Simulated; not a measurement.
Results of a calculation; reference values are marked as such.
Valence configurations of Db+ (all share [Rn]). Code: a radial shooting solver on a logarithmic mesh with Libxc functionals. Model: non-relativistic Kohn-Sham, PBE, spin-polarised, spherical densities, point nucleus; open shells are filled with parallel spins first (spin-orbit coupling, left out, can overturn this in heavy ions); relativity is left out, which matters for an element this heavy. Energies are relative to 5f14 6d2 7s2; eigenvalues in eV for spin up.

| valence | E (eV) | moment (Bohr magnetons) | e(5f) | e(6d) | e(7p) | e(7s) |
|---|---|---|---|---|---|---|
| 5f14 6d3 7s1 | -3.937 | 4 | -43.332 | -12.332 | - | -10.068 |
| 5f14 6d2.5 7s1.5 | -1.961 | 3 | -44.917 | -13.250 | - | -10.470 |
| 5f14 6d2 7s2 | 0.000 | 2 | -46.516 | -14.154 | - | -10.818 |
| 5f14 6d2 7s1 7p1 | 2.558 | 4 | -47.400 | -15.080 | -7.894 | -11.748 |
| 5f14 6d2 7p2 | 6.419 | 4 | -48.356 | -15.830 | -8.348 | - |
| 5f14 6d1 7s2 7p1 | 7.760 | 2 | -50.698 | -16.877 | -8.439 | -12.475 |
| 5f13.5 6d2.5 7s2 | 16.603 | 3 | -49.835 | -14.973 | - | -11.019 |
| 5f13 6d3 7s2 | 34.250 | 4 | -53.152 | -15.772 | - | -11.202 |
| 5f13 6d2.5 7s1.5 7p1 | 40.077 | 5 | -55.722 | -17.666 | -8.382 | -12.515 |
| 5f12 6d2 7s2 7p2 | 95.728 | 6 | -68.523 | -23.188 | -10.049 | -14.789 |

NIST lists [Rn] 5f14 6d2 7s2 as the ground configuration; this level of theory puts 5f14 6d3 7s1 lower, by 3.937 eV. The energies are those of spherical high-spin densities, not of single terms. Relativity is left out, which favours d and f over s occupation in heavy atoms.

Timing: 10 timed runs behind this needed 0.26 to 0.29 s of wall time each (median 0.27 s), on one thread (processor not recorded).
